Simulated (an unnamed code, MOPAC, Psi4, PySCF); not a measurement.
System: C4H8O, net charge 0, singlet state. SMILES: CC(C)C=O
Coordinates optimised at B3LYP-D3(BJ)/def2-TZVP (unnamed code):
```xyz
13

C     -0.9868    -1.0345    -0.5714
C      0.2349    -0.1271    -0.5322
C      1.5114    -0.8618    -0.0973
C      0.0326     1.0792     0.3547
O     -0.9610     1.3209     0.9886
H     -1.1896    -1.4491     0.4171
H     -1.8755    -0.4871    -0.8844
H     -0.8250    -1.8619    -1.2638
H      0.4211     0.2867    -1.5337
H      1.7453    -1.6630    -0.7989
H      2.3703    -0.1888    -0.0571
H      1.3812    -1.3061     0.8917
H      0.9065     1.7668     0.3973
```
Charge 0, spin multiplicity 1.

Quantity: vertical ionisation energy to the doublet, in eV. Conventions: UHF or UKS for open shells; each state is the SCF solution reached for its charge and spin; no dispersion term unless named; non-relativistic; spin-orbit terms left out; 6-31G* and kin with 6d, 5d where marked; PM7 with its own dispersion and hydrogen-bond terms. Ab initio and DFT rows: single points at B3LYP-D3(BJ) geometries (unnamed code). Semi-empirical rows: differences of heats of formation at the shared geometry for vertical values.

```
level               program  vertical ionisation energy to the doublet (eV)
------------------  -------  ----------------------------------------------
PM3                   MOPAC                                            9.97
PM6                   MOPAC                                            9.36
PM7                   MOPAC                                            9.52
MNDO                  MOPAC                                           10.10
B3LYP/6-31G*        unnamed                                            9.57
M06-2X/6-31G* (5d)    PySCF                                            9.81
wB97X-D/6-31G*         Psi4                                            9.67
B3LYP/def2-TZVPD    unnamed                                            9.73
```

No value to compare with is used here. The 7 habitual levels span 9.36 (PM6) to 10.10 eV (MNDO); B3LYP/def2-TZVPD gives 9.73.

The levels are drawn from those run, B3LYP/6-31G* more often than the rest, none by its result; left out are runs that failed, that the program found above a lower state of the same kind, or whose <S^2> lies over 0.5 above the pure value.
